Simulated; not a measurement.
Here is a job for the program.
Input:
```yaml
crystal:
  periodic: [false, false, false]
  atoms:
    - {symbol: Ge, position_ang: [2.10517554, 0.54051436, -0.10919546]}
    - {symbol: Ge, position_ang: [-0.00563252, -0.83524461, -0.31411697]}
    - {symbol: Ge, position_ang: [-2.08063601, 0.28223317, 0.41586544]}
    - {symbol: H, position_ang: [3.14162092, 0.62685163, 1.04993903]}
    - {symbol: H, position_ang: [2.73953943, 1.57426415, -1.08683045]}
    - {symbol: H, position_ang: [0.23661917, -1.17295556, -1.78334654]}
    - {symbol: H, position_ang: [0.57347034, -2.02605648, 0.44626259]}
    - {symbol: H, position_ang: [-3.15341794, -0.74232271, 0.24126009]}
    - {symbol: H, position_ang: [-2.26261313, 1.47000286, -0.47692958]}
    - {symbol: H, position_ang: [-1.88024295, 0.67012238, 1.84794890]}
basis:
  gaussian:
    orbitals: aug-pcseg-1.json
hamiltonian:
  xc: cam_b3lyp
total_charge: 1
```
The basis file holds aug-pcseg-1 in the JSON format of the Basis Set Exchange.

**Question.** What is the computed total energy (CAM-B3LYP/aug-pcseg-1 run with an electronic-structure code)?

**Answer.** -6234.5780 Eh

**Question.** Predict the number of basis functions from CAM-B3LYP/aug-pcseg-1.

**Answer.** 171

**Question.** Roughly what does it cost on one core?

**Answer.** roughly 20 core-seconds.
